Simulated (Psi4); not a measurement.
ClSi, charge +1, singlet, geometry from GFN2-xTB (a state made from the parent by changing its charge), atoms displaced at random by about 0.02 Å a coordinate. Base run: B3LYP/6-31G* in Psi4.

Input for Psi4:
```
memory 2 GB

molecule {
1 1
Si    0.02827197   -0.01451001   -1.08088866
Cl    0.00281004   -0.02325395    0.89612254
}

set {
  basis 6-31g*
}

optimize('b3lyp')
print_variables()
```

Variants of this job, named by their change:

```
change                       ΔE vs base (kcal/mol)  optimiser steps
---------------------------  ---------------------  ---------------
base                                         0.000                3
opt_coordinates = cartesian                  0.000                3
hess_update = powell                         0.000                3
g_convergence = gau_loose                    0.002                1
hess_update = bofill                         0.000                3
intrafrag_hess = lindh                       0.000                3
intrafrag_step_limit = 0.05                  0.000                3
```
